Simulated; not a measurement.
He I, 2 electrons, occupied as [He]. Method: non-relativistic Kohn-Sham, r2SCAN, spin-polarised, spherical densities, point nucleus; meta-GGA in the generalised Kohn-Sham scheme; computed with a radial shooting solver on a logarithmic mesh with Libxc functionals.

Normalised radial functions P(r) = r R(r), r in bohr:

```
   r/bohr * 1s (the largest magnitude, 0.925, reaches the edge; | marks zero)
  0.04056 |          *
   0.0476 |           *
  0.05586 |             *
  0.06503 |               *
  0.07631 |                  *
  0.08955 |                    *
   0.1051 |                       *
   0.1233 |                           *
   0.1447 |                              *
   0.1698 |                                  *
   0.1993 |                                     *
   0.2339 |                                         *
   0.2745 |                                             *
   0.3195 |                                                *
   0.3749 |                                                   *
     0.44 |                                                     *
   0.5163 |                                                      *
   0.6059 |                                                      *
   0.7111 |                                                     *
   0.8345 |                                                  *
   0.9792 |                                              *
    1.149 |                                         *
    1.349 |                                   *
    1.583 |                             *
    1.842 |                      *
    2.162 |                *
    2.537 |           *
    2.977 |      *
    3.494 |   *
```

1s: eigenvalue -16.537 eV, 0 radial nodes, <r> = 0.936 bohr, 90 % of the charge inside 1.72 bohr.

Time and hardware: the run behind this took 0.06 s (wall time) on one thread (processor not recorded).
